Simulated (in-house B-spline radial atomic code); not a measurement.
Ionisation energies with and without relativity, with size and susceptibility from the Dirac run. Dirac energy differences include first-order Breit, QED and recoil terms. NIST's values go from ground level to ground level; the uncertainty of those that are theory runs from under 0.1 % in few-electron ions to several per cent in heavy many-electron ones. Computed with an all-electron radial atomic-structure program (B-spline basis): non-relativistic Hartree-Fock and Dirac-Hartree-Fock, averages of the configuration (point nuclei without relativity, finite nuclei with it).

For ions that NIST doesn't list, the configuration is carried over from the isoelectronic series.

Some pairs differ by more than the removed electron.

| ion | configuration | configuration after | ionisation non-relativistic (eV) | ionisation Dirac Breit and QED (eV) | tabulated value (eV) | tabulated kind | radius at density 0.001 (bohr) | diamagnetic susceptibility (10⁻⁶ cm³/mol) |
| --- | --- | --- | --- | --- | --- | --- | --- | --- |
| C | [He] 2s2 2p2 | [He] 2s2 2p1 | 9.999 | 9.995 | 11.26029 | measured | 3.634 | -11.123 |
| F | [He] 2s2 2p5 | [He] 2s2 2p4 | 17.124 | 17.108 | 17.42282 | measured | 3.035 | -8.1 |
| Co | [Ar] 3d7 4s2 | [Ar] 3d8 | ? | ? | ? | measured | ? | ? |
| Ru | [Kr] 4d7 5s1 | [Kr] 4d7 | ? | ? | ? | measured | ? | ? |
| Pm | [Xe] 4f5 6s2 | [Xe] 4f5 6s1 | 4.404 | 4.623 | 5.58187 | measured | 5.4 | -72.918 |
| At | [Xe] 4f14 5d10 6s2 6p5 | [Xe] 4f14 5d10 6s2 6p4 | 9.738 | 9.836 | 9.31751 | measured | 4.668 | -60.812 |
| Ts | [Rn] 5f14 6d10 7s2 7p5 | [Rn] 5f14 6d10 7s2 7p4 | 9.054 | 10.089 | - | - | 4.912 | -78.082 |

Task: Fill in the row of Co.

Result: ionisation non-relativistic (eV): 6.198; ionisation Dirac Breit and QED (eV): 6.640; tabulated value (eV): 7.88101; radius at density 0.001 (bohr): 4.502; diamagnetic susceptibility (10⁻⁶ cm³/mol): -30.775.

Task: Fill in the row of Ru.

Result: ionisation non-relativistic (eV): 5.601; ionisation Dirac Breit and QED (eV): 5.933; tabulated value (eV): 7.3605; radius at density 0.001 (bohr): 4.512; diamagnetic susceptibility (10⁻⁶ cm³/mol): -42.904.

Time and hardware: 28 timed runs behind this needed 0.03 to 3.8 s of wall time each (median 0.5 s), on one thread (processor not recorded).
